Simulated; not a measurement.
O II, configuration 1s1 2s2 2p4 (not the ground configuration).

Method: Dirac Kohn-Sham, PBEsol, spin-unpolarised, spherical densities, finite nucleus; open shells are shared between the two j in proportion to 2j + 1; Fermi nuclear charge, rms radius 2.6991 fm; computed with a radial shooting solver on a logarithmic mesh with Libxc functionals.

Energy parts (eV):
total: -1481.285
kinetic: 1477.399
electron-nucleus: -3528.953
Hartree: 734.501
exchange-correlation: -164.232

Orbitals (lengths in bohr, moments of r in powers of bohr):
orbital     occ.  eigenvalue (eV)    <r^2>     <r>  <1/r>
1s1/2          1        -593.5334  0.04991  0.1926  7.858
2s1/2          2         -43.5395    1.242   1.016  1.441
2p1/2    1.33333         -28.8627    1.233  0.9810  1.369
2p3/2    2.66667         -28.7958    1.236  0.9825  1.367

The highest occupied level is 2p3/2 at -28.796 eV. Summed over all electrons, <r^2> = 7.474 bohr^2, which gives a Langevin (diamagnetic) susceptibility term of -5.92 x 10^-6 cm^3/mol. The density falls to 0.001 e/bohr^3 at r = 2.76 bohr.

Time and hardware: the calculation behind this took 0.06 s of wall time on one thread (processor not recorded).
